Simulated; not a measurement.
Ru4+, 40 electrons, occupied as [Kr] 4d4. Method: scalar-relativistic Kohn-Sham, B86b exchange with PBE correlation, spin-polarised, spherical densities, finite nucleus; open shells are filled with parallel spins first (spin-orbit coupling, left out, can overturn this in heavy ions); Fermi nuclear charge, rms radius 4.4809 fm; computed with a radial shooting solver on a logarithmic mesh with Libxc functionals.

Normalised radial functions P(r) = r R(r), r in bohr:

```
   r/bohr * 4p up, o 4d up (the largest magnitude, 0.98, reaches the edge; | marks zero, & curves that meet)
  0.00229                             &
 0.003472                             &
 0.005263                             &
 0.008042                             o*
  0.01219                             o*
  0.01848                             o  *
  0.02801                             o    *
  0.04246                             |o      *
  0.06489                             | o       *
  0.09836                             |    o   *
   0.1491                             *        o
    0.226                 *           |            o
   0.3426              *              |         o
   0.5194                          o  |   *
   0.7936          o                  |                          *
    1.203   o                         |                          *
    1.824            o                |          *
    2.765                       o     | *
    4.191                            o*
    6.404                             &
```

4p up: eigenvalue -97.882 eV, 2 radial nodes at r = 0.151, 0.488 bohr, <r> = 1.10 bohr, 90 % of the charge inside 1.61 bohr. 4d up: eigenvalue -53.372 eV, 1 radial node at r = 0.481 bohr, <r> = 1.36 bohr, 90 % of the charge inside 2.08 bohr.

Cost: the run behind this took 0.27 s of wall time on one thread (processor not recorded).
